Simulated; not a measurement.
Cl2+, configuration [He] 2s2 2p5.75 3s2 3p3 4s0.25 (fractional occupations, a model configuration). Method: non-relativistic Kohn-Sham, r2SCAN, spin-polarised, spherical densities, point nucleus; open shells are filled with parallel spins first; meta-GGA in the generalised Kohn-Sham scheme; computed with a radial shooting solver on a logarithmic mesh with Libxc functionals.

Unscreened Slater integrals over Kohn-Sham orbitals (hartree). They are taken over the spin-up orbitals. Empty in this configuration: 3d.

\begin{tabular}{lr}
integral & value \\ \hline
F0(4s,4s) & 0.23899 \\
F0(4s,3p) & 0.29995 \\
G1(4s,3p) & 0.024821 \\
F0(4s,3s) & 0.30314 \\
G0(4s,3s) & 0.017144 \\
F0(4s,2p) & 0.33142 \\
G1(4s,2p) & 0.0094160 \\
F0(4s,3d) & 0.28901 \\
G2(4s,3d) & 0.049168 \\
F0(3p,3p) & 0.58438 \\
F2(3p,3p) & 0.29881 \\
F0(3p,3s) & 0.60859 \\
G1(3p,3s) & 0.40857 \\
F0(3p,2p) & 0.78944 \\
F2(3p,2p) & 0.14245 \\
G0(3p,2p) & 0.057086 \\
G2(3p,2p) & 0.057510 \\
F0(3p,3d) & 0.51376 \\
F2(3p,3d) & 0.24914 \\
G1(3p,3d) & 0.31252 \\
G3(3p,3d) & 0.18911 \\
F0(3s,3s) & 0.63629 \\
F0(3s,2p) & 0.84125 \\
G1(3s,2p) & 0.064662 \\
F0(3s,3d) & 0.53124 \\
G2(3s,3d) & 0.23537 \\
F0(2p,2p) & 2.2764 \\
F2(2p,2p) & 1.0598 \\
F0(2p,3d) & 0.63153 \\
F2(2p,3d) & 0.089512 \\
G1(2p,3d) & 0.053673 \\
G3(2p,3d) & 0.030103 \\
F0(3d,3d) & 0.46255 \\
F2(3d,3d) & 0.22330 \\
F4(3d,3d) & 0.14101 \\
\end{tabular}

Derived for the open shells (J is the average intra-shell exchange parameter used in DFT+U). 2p: J = F2/5 = 0.2120 hartree. 3p: J = F2/5 = 0.05976 hartree.

Cost: the calculation behind this took 0.16 s of wall time on one thread (processor not recorded).
